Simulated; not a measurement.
A set of 12 reactions (group exchange), with CCSD(T)/CBS values in kJ/mol:

```tsv
reaction	ΔE
`[Cl][InH][GeH3]` + `[AlH3]` → `[AlH2][InH][Cl]` + GeH₄	2.1
`C[Se][Ti]([F])([N](C)C)[N](C)C` + `CN(C)CO` → `C[Se]CO` + `C[N](C)[Ti]([F])([N](C)C)[N](C)C`	36.8
`CS[BH][GeH3]` + `CC` → `CC[BH][GeH3]` + CH₃SH	115.8
`N=C(F)BS` + `O=CO[SiH3]` → `[SiH3]OBS` + `N=C(F)C=O`	-61.5
`C[Se][InH2]` + `CCC` → `C[CH](C)[InH2]` + `C[SeH]`	156.4
`N[Si](F)(F)Cl` + `BrCI` → `N[Si](F)(Cl)Br` + `FCI`	88.8
`P[SiH2]CCl` + `[GaH2][CH]1CO1` → `P[SiH2][GaH2]` + `ClCC1CO1`	-20.9
`CNC([SiH3])S` + `BN([SiH3])[SiH2]Cl` → `BN([SiH2][SiH3])[SiH2]Cl` + `CNCS`	-4.1
`O[Si](O)(O)[TeH]` + BH₃ → `B[TeH]` + `O[SiH](O)O`	-30.8
`C[Se]C(O)F` + `BF` → `C[Se]BF` + `OCF`	-123.1
`B[Si](O)(F)[SiH3]` + `[CH3][GaH][SH]` → `[CH3][Ga]([SiH3])[SH]` + `B[SiH](O)F`	-30.7
`FC#C[CH2][GeH3]` + BH₃ → `B[CH2][GeH3]` + `C#CF`	-56.2
```

Program: an electronic-structure code. Geometries: PBE0-D4/def2-TZVP. ΔE: electronic, gas phase. CCSD(T)/CBS adds triple-zeta CCSD(T) − MP2 to the extrapolated MP2 energy (def2 sets, frozen cores). This one scheme is used for every species. Functionals use def2-TZVPP. B3LYP here is the variant with VWN-RPA as its local correlation; programs differ in this. def2 core potentials past Kr. For Br, Ga, Ge, I, In, Se, Te, Ti outer-core shells are correlated without core-valence functions, which leaves a few kJ/mol of doubt a bond. Scalar relativity is left out up to krypton. One conformer a species, not always the lowest.

(1) Give the mean, mean absolute and largest difference (level minus CCSD(T)/CBS, kJ/mol) for: PBE-D4, r2SCAN-D4, PBE0-D4, B3LYP-D4, ωB97X-V, PBE, r2SCAN, B3LYP, CCSD/def2-TZVPP, CCSD(T)/def2-TZVPP, HF/def2-QZVPP, MP2/def2-QZVPP, HF/CBS(def2), CCSD/CBS(def2). (Best estimate.)

The largest T1 diagnostic in the set is 0.022, for `C[N](C)[Ti]([F])([N](C)C)[N](C)C` (customary mark 0.02).

CCSD(T)/CBS is a level of theory with its own doubt, and the functionals carry their triple-zeta basis error, so these figures describe this set and don't rank the functionals.

Answers

(1) The program gave:
```json
{"level": "PBE-D4", "mean": "-2.7", "mean absolute": "7.5", "largest": "-19.9"}
{"level": "r2SCAN-D4", "mean": "-1.1", "mean absolute": "5.4", "largest": "-12.0"}
{"level": "PBE0-D4", "mean": "-1.9", "mean absolute": "6.0", "largest": "-16.4"}
{"level": "B3LYP-D4", "mean": "-0.5", "mean absolute": "3.7", "largest": "-10.6"}
{"level": "ωB97X-V", "mean": "0.0", "mean absolute": "4.5", "largest": "-12.4"}
{"level": "PBE", "mean": "-3.3", "mean absolute": "8.5", "largest": "-18.6"}
{"level": "r2SCAN", "mean": "-1.2", "mean absolute": "5.6", "largest": "-11.6"}
{"level": "B3LYP", "mean": "-1.7", "mean absolute": "4.3", "largest": "-8.4"}
{"level": "CCSD/def2-TZVPP", "mean": "-1.5", "mean absolute": "2.4", "largest": "-4.3"}
{"level": "CCSD(T)/def2-TZVPP", "mean": "-0.9", "mean absolute": "1.8", "largest": "-5.5"}
{"level": "HF/def2-QZVPP", "mean": "0.2", "mean absolute": "8.2", "largest": "18.5"}
{"level": "MP2/def2-QZVPP", "mean": "3.0", "mean absolute": "3.8", "largest": "8.1"}
{"level": "HF/CBS(def2)", "mean": "0.2", "mean absolute": "8.1", "largest": "18.4"}
{"level": "CCSD/CBS(def2)", "mean": "-0.6", "mean absolute": "1.7", "largest": "-4.7"}
```

Wall-clock times of runs on species here (4 to 29 atoms): PBE-D4/def2-TZVPP single point (47 runs), 0.4 to 10 s each on 2 to 11 threads, plus one NVIDIA H100 GPU for 3 of the runs; B3LYP-D4/def2-TZVPP single point (47 runs), 0.45 s to 2.3 min each on 2 to 11 threads, plus one NVIDIA H100 GPU for 3 of the runs; wB97X-V/def2-TZVPP single point (47 runs), 0.9 to 51 s each on 2 to 11 threads, plus one NVIDIA H100 GPU for 3 of the runs; CCSD(T)/def2-QZVPP single point (10 runs), 4.6 s to 7.5 min each on 2 to 4 threads, plus one NVIDIA H100 GPU for 3 of the runs; PBE0-D4/def2-TZVP relaxation (47 runs), 1.1 s to 6.5 min each on 2 to 11 threads, plus one NVIDIA H100 GPU for 4 of the runs; PBE0-D4/def2-TZVP vibrational analysis (34 runs), 2.1 s to 10 min each on 2 to 4 threads. They ran on various AMD EPYC, Arm Neoverse and Intel Xeon processors (where recorded). Some hosts and some GPUs were shared with other jobs. The program was a development build.
